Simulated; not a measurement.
Results of a calculation; reference values are marked as such.
Coulomb parameter of the 4f shell of the gadolinium ion Gd3+ in the model configuration [Xe] 4f6 6s1, as a second difference U = [E(n + 0.25) + E(n - 0.25) - 2 E(n)] / (0.25)^2 with all orbitals relaxed. "Bare": the charge of the atom changes with n. "Screened": the 6s shell takes up the change at fixed total charge, which measures U(4f,4f) + U(6s,6s) - 2 U(4f,6s). Code: a radial shooting solver on a logarithmic mesh with Libxc functionals. Model: scalar-relativistic Kohn-Sham, LDA (Slater exchange, Perdew-Wang correlation), spin-unpolarised, spherical densities, point nucleus. Estimate both.

Answer. U(bare) = 20.166 eV, U(screened by 6s) = 8.595 eV, against the Slater integral F0(4f,4f) = 31.301 eV with frozen orbitals.

Cost: 5 timed runs behind this needed 0.19 to 0.2 s of wall time each (median 0.2 s), on one thread (processor not recorded).
